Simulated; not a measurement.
All-electron atom: Eu XLVI in [Ar] (the NIST ground configuration). Calculated with a radial shooting solver on a logarithmic mesh with Libxc functionals: Dirac Kohn-Sham, B86b exchange with PBE correlation, spin-unpolarised, spherical densities, finite nucleus; Fermi nuclear charge, rms radius 5.1115 fm.

Unscreened Slater integrals over Kohn-Sham orbitals (cm^-1). Large and small components are both included. Empty in this configuration: 3d3/2.

\begin{tabular}{lr}
integral & value \\ \hline
F0(3p3/2,3p3/2) & 864450 \\
F2(3p3/2,3p3/2) & 432160 \\
F0(3p3/2,3p1/2) & 883860 \\
G2(3p3/2,3p1/2) & 434620 \\
F0(3p3/2,3s1/2) & 858560 \\
G1(3p3/2,3s1/2) & 555330 \\
F0(3p3/2,2p3/2) & 1144000 \\
F2(3p3/2,2p3/2) & 296210 \\
G0(3p3/2,2p3/2) & 118170 \\
G2(3p3/2,2p3/2) & 129970 \\
F0(3p3/2,3d3/2) & 916010 \\
F2(3p3/2,3d3/2) & 433830 \\
G1(3p3/2,3d3/2) & 443830 \\
G3(3p3/2,3d3/2) & 300770 \\
F0(3p1/2,3p1/2) & 905280 \\
F0(3p1/2,3s1/2) & 877220 \\
G1(3p1/2,3s1/2) & 551670 \\
F0(3p1/2,2p3/2) & 1189200 \\
G2(3p1/2,2p3/2) & 128630 \\
F0(3p1/2,3d3/2) & 940850 \\
G1(3p1/2,3d3/2) & 487290 \\
F0(3s1/2,3s1/2) & 854770 \\
F0(3s1/2,2p3/2) & 1118400 \\
G1(3s1/2,2p3/2) & 113930 \\
F0(3s1/2,3d3/2) & 909890 \\
G2(3s1/2,3d3/2) & 346160 \\
F0(2p3/2,2p3/2) & 2356400 \\
F2(2p3/2,2p3/2) & 1123200 \\
F0(2p3/2,3d3/2) & 1267700 \\
F2(2p3/2,3d3/2) & 404060 \\
G1(2p3/2,3d3/2) & 373390 \\
G3(2p3/2,3d3/2) & 215680 \\
F0(3d3/2,3d3/2) & 1005200 \\
F2(3d3/2,3d3/2) & 518610 \\
\end{tabular}

Timing: the run behind this took 0.08 s of wall time on one thread (processor not recorded).
